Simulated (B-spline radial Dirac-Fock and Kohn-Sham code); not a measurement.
Model: multi-electron Dirac-Fock with separately optimised hole states, Breit and Lamb-shift corrections added in first order. Program: a radial B-spline solver. Free atoms and ions in their tabulated ground configurations, energies from the vacuum level.

Q: Order these levels by binding energy, lowest first.
A. Sm⁶⁺ 2p1/2
B. Pb⁴⁺ 3p3/2
C. Ag²⁺ 2p1/2
D. Ag²⁺ 2s
E. Fr⁵⁺ 3d5/2
F. Nd⁺ 2p1/2

A: E (3060.5 eV), B (3122.3 eV), C (3558.2 eV), D (3845.9 eV), F (6733.6 eV), A (7409.7 eV).

Values without a named source are computed, but for edge energies of neutral atoms, which are taken from tables.
